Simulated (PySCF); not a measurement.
# Dipole moment and polarisability of `O=c1occ(C(F)=C(F)F)o1`

C5HF3O3.
Geometry (GFN2-xTB, Å), atoms numbered from 1 in this order:
```
atom  x, y, z in Å
O1     3.042   -1.353   -0.344
C2     2.153   -0.589   -0.199
O3     2.277    0.752   -0.006
C4     1.029    1.269    0.116
C5     0.137    0.264    0.001
C6    -1.303    0.276    0.055
F7    -1.846    1.489    0.251
C8    -2.112   -0.785   -0.070
F9    -3.427   -0.726   -0.013
F10   -1.695   -2.016   -0.264
O11    0.828   -0.901   -0.197
H12    0.917    2.321    0.275
```

Level: PBE0/def2-SVPD (PySCF), static field, nuclei fixed, core orbitals frozen in the response. The polarisability tensor in these axes (au):

```
x   102.61   8.79  -0.96
y     8.79  76.12   4.71
z    -0.96   4.71  42.47
```

Problem. What are the eigenvalues, a third of the trace, and Δα (Δα² = ½Σ(αi − αj)² over the three pairs)?

Solution. Principal values 41.74, 74.19 and 105.26 au; mean 73.73 au = 10.93 Å³ = 12.16 × 10⁻⁴⁰ C²·m²/J; Δα = 55.01 au (75 % of the mean).

Problem. What is the dipole moment, and where does it point?

Solution. (-2.01, 2.47, 0.44) D, 3.22 D in size, pointing from the negative to the positive side. Measured along this direction, the outermost atoms are O1 at the negative end and F7 at the positive end.

Problem. Find the Langevin capture rate constant for NO+ (29.998 u) meeting this molecule (165.988 u), k = 2.342 × 10⁻⁹ cm³/s × √(α in Å³ / reduced mass in u).

Solution. The reduced mass is 25.41 u, so k = 1.54 × 10⁻⁹ cm³/s. The formula leaves out the permanent dipole, which adds to the capture rate.

Problem. Traceless (Buckingham) quadrupole moment about the centre of nuclear charge: eigenvalues?

Solution. -18.56, 8.46, 10.11 D·Å. The values depend on the origin, since the dipole doesn't vanish. The electronic extent ⟨r²⟩ about the same centre is 1783 bohr², a root-mean-square distance of 2.47 Å for the 82 electrons.

Problem. Sum over states: ᾱ = Σ f/ω², ω in Eh. What share falls to these 6 lowest TDDFT singlets (eV, f)? 5.37, 0.4905; 5.83, 0.0008; 6.18, 0.0018; 6.45, 0.0725; 6.54, 0.0896; 6.80, 0.0001.

Solution. They add up to 15.50 au, 21.0 % of the 73.73 au; the largest single term is 12.60 au, from the state at 5.37 eV. Terms in order: 12.60, 0.02, 0.04, 1.29, 1.55, 0.00 au. Higher excitations give the rest. The strengths listed sum to 0.655.

Problem. Molar refractivity from α?

Solution. Lorentz–Lorenz: R = (4π/3)N_A α = 2.5225 cm³/(mol·Å³) × 10.93 Å³ = 27.6 cm³/mol, in the limit of long wavelengths.

Problem. Rayleigh depolarisation ratio (linearly polarised light, static tensor)?

Solution. ρ = 3Δα²/(45ᾱ² + 4Δα²) = 9079.1/(244626 + 12105.5) = 0.0354.

Isolated species at its GFN2-xTB geometry (one conformer only).

A run of the TDDFT PBE0/def2-SVPD calculation behind this (12 atoms in its input) needed 52 s of wall time on one thread of Arm Neoverse V1, with a peak memory of 0.92 GiB. The host was shared with other jobs.
